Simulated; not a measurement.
Correlation energies from several functionals, in hartree. Species: Hs+ [Rn] 5f14 6d5 7s2; Tl+ [Hg]; Mt4+ [Rn] 5f14 6d5. All-electron calculation, non-relativistic Kohn-Sham, exchange-only LDA, spin-polarised, spherical densities, point nucleus. Program: a radial shooting solver on a logarithmic mesh with Libxc functionals. Every spin shell is full or empty, so the densities are truly spherical. Functionals are evaluated on that one density, not self-consistently.

PW92: Hs+ -11.616; Tl+ -8.3917; Mt4+ -11.598
Wigner: Hs+ -5.7265; Tl+ -4.3370; Mt4+ -5.6415
Chachiyo: Hs+ -11.498; Tl+ -8.3004; Mt4+ -11.482
PBE: Hs+ -7.0189; Tl+ -4.9405; Mt4+ -7.0116
PBEsol: Hs+ -7.8069; Tl+ -5.5294; Mt4+ -7.7909
AM05: Hs+ -11.019; Tl+ -7.9093; Mt4+ -11.010
OP (B88): Hs+ -5.8497; Tl+ -4.2857; Mt4+ -5.8266
TPSS: Hs+ -7.0127; Tl+ -4.9388; Mt4+ -7.0037

Time and hardware: 3 timed runs behind this needed 0.41 to 0.49 s of wall time each, on one thread (processor not recorded).
